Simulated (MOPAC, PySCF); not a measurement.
CH$_{8}$Ge$_{3}$N$_{2}$, SMILES `N#[C][GeH2][GeH2][GeH2][NH2]`, neutral singlet in the gas phase. 

Cartesian coordinates (Å):
```xyz
14

N     -3.8182     2.5123     0.4706
C     -3.2559     1.5009     0.3900
Ge    -2.2638    -0.1455     0.2201
Ge    -0.2322     0.3205    -1.0188
Ge     1.1368    -1.6736    -1.1816
N      2.7000    -1.1811    -2.0181
H     -2.0016    -0.6263     1.6548
H     -3.1995    -1.1276    -0.4998
H      0.5173     1.4346    -0.2636
H     -0.6337     0.8428    -2.4088
H      1.3086    -2.2833     0.2350
H      0.4593    -2.7213    -2.0831
H      3.3137    -1.9616    -2.2406
H      3.2419    -0.4856    -1.5114
```
Charge 0, spin multiplicity 1.

All levels are single points at this geometry (PBE0-D3(BJ)/def2-SVP); Pople sets use spherical d functions. Orbital energies aren't observables, and empty levels follow the basis.

PM6 in MOPAC gives gap (eV) = 8.49.

Problem. Estimate the gap (eV) from each of these levels: TPSSh-D3(BJ)/def2-TZVP in PySCF; B3LYP/3-21G in PySCF; B3LYP/6-311+G** (LANL2DZ on Ge) in PySCF; BP86/6-31G* in PySCF; M06-2X/6-31G* in PySCF; PBE/6-31G* in PySCF; SVWN5/6-31G* in PySCF; AM1 in MOPAC.

Solution. 
| level | gap (eV) |
|---|---|
| TPSSh-D3(BJ)/def2-TZVP in PySCF | 5.74 |
| B3LYP/3-21G in PySCF | 6.20 |
| B3LYP/6-311+G** (LANL2DZ on Ge) in PySCF | 6.39 |
| BP86/6-31G* in PySCF | 4.52 |
| M06-2X/6-31G* in PySCF | 8.84 |
| PBE/6-31G* in PySCF | 4.49 |
| SVWN5/6-31G* in PySCF | 4.36 |
| AM1 in MOPAC | 8.67 |
